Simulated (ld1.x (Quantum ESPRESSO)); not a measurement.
Rh (Z = 45): RRKJ pseudisation with Wu–Cohen, fully relativistic reference atom.

```
Element                 : Rh
Generator               : ld1.x (Quantum ESPRESSO) 7.5
Type                    : norm-conserving RRKJ (Kleinman–Bylander form)
Functional              : Wu–Cohen
Relativity              : fully relativistic
Frozen core             : [Ar] 3d10 4s2
Valence charge          : 15
Reference configuration : 4p6 4d8 5s1 5p0
Partial waves           : 5s (bound): rc 2.65 bohr; 4p (bound): rc 1.25 bohr; 4d (bound): rc 1.95 bohr
Local potential         : the d channel
Core correction         : none
```

Open shells are filled in proportion to 2j + 1 (rel_dist='average').

Task: Is a potential produced?

Result: No. ld1.x (Quantum ESPRESSO) 7.5 stopped with "compute_phi: phi has nodes before r_c": the RRKJ expansion in Bessel functions gave a pseudo-wave with a node inside its radius. Before that it printed "This function has    1 nodes for 0 < r <    2.634".

Time and hardware: the run behind this lasted 0.19 s of wall time on one thread (processor not recorded).
